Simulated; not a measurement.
Geometry (Å), basis def2-TZVPD:
```xyz
2

I      0.00000     0.00000    -1.53486
I      0.00000     0.00000     1.53486
```

Output of a run of the program:

```
Functional definition: r2SCANh
integrals: 0.04 GiB planned
834 factors; their error is unknown
mean field: 0.59 GiB planned
mean field evaluation 1: about -16206.7896 eV, gradient 3.6e0 eV
mean field evaluation 2: about -16206.8749 eV, gradient 1.8e0 eV
mean field evaluation 4: about -16206.8876 eV, gradient 3.3e-1 eV
mean field evaluation 8: about -16207.0723 eV, gradient 2.8e-1 eV
mean field evaluation 16: about -16207.0724 eV, gradient 6.2e-5 eV
mean field evaluation 32: about -16206.0005 eV, gradient 5.2e0 eV
mean field evaluation 64: about -16206.4201 eV, gradient 5.4e0 eV
mean field -16207.07241498 eV, -595.5989257022 hartree, gradient 1.1e-5 eV, S^2 2.009235; 9 other end points of the search recorded, 0 dependent functions left out
the calculation of the forces begins
reference -16207.07242898 eV, -595.5989262169 hartree; 26, 24 occupied and 92, 94 virtual orbitals, 834 factors
Total energy: -16207.07242898 eV, -595.5989262169 hartree
Atom 0 at    -0.000000    -0.000000    -1.534860 Å, force     0.000000     0.000000     0.225484 eV/Å
Atom 1 at     0.000000     0.000000     1.534860 Å, force    -0.000000    -0.000000    -0.225484 eV/Å
Dipole moment:     0.000000     0.000000     0.000000 e Å
```

Task: Write an input that produces this run.

Result: Several could match; the one computed here: 
Input:
```yaml
crystal:
  periodic: [false, false, false]
  atoms:
    - {symbol: I, position_ang: [-0.00000000, -0.00000000, -1.53486013]}
    - {symbol: I, position_ang: [0.00000000, 0.00000000, 1.53486013]}
basis:
  gaussian:
    orbitals: def2-TZVPD
hamiltonian:
  xc: {name: r2SCANh}
magnetization: {spin_polarized: true, initial_magnetization: 2}
output: {forces: true}
```
